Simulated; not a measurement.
Molecule: C4H5, net charge 0, doublet state. It need not be the lowest isomer of its formula. 
Coordinates optimised at B3LYP-D3(BJ)/def2-TZVP:
```xyz
9

C      1.5704    -0.0434    -0.0304
C      0.1025     0.0124     0.0296
C     -0.9996     0.6074     0.4180
C     -1.1416    -0.6389    -0.3274
H      1.9202    -0.9881     0.3956
H      1.9055    -0.0252    -1.0707
H      2.0337     0.7835     0.5078
H     -1.4719     1.4219     0.9387
H     -1.5777    -0.8170    -1.3107
```
Charge 0, spin multiplicity 2.

Parts of the frozen-core correlation energy in cc-pwCVTZ (hartree). Frozen orbitals: 4; correlated occupied orbitals by spin: 11 and 10; virtual: 227 and 228. UHF or UKS for open shells. No spin-orbit coupling. Non-relativistic.

| term | value |
|---|---|
| reference (HF) | -154.29478 |
| MP2 opposite-spin | ? |
| MP2 same-spin | ? |
| CCSD correlation | -0.66050 |
| (T) | ? |
| T1 diagnostic | 0.016 |
| largest doubles amplitude | 0.058 |
| <S^2> of the reference | 0.778 |

### Question
Some entries are withheld; supply them.

### Answer

- MP2 opposite-spin, value: -0.48094
- MP2 same-spin, value: -0.14965
- (T), value: -0.03149
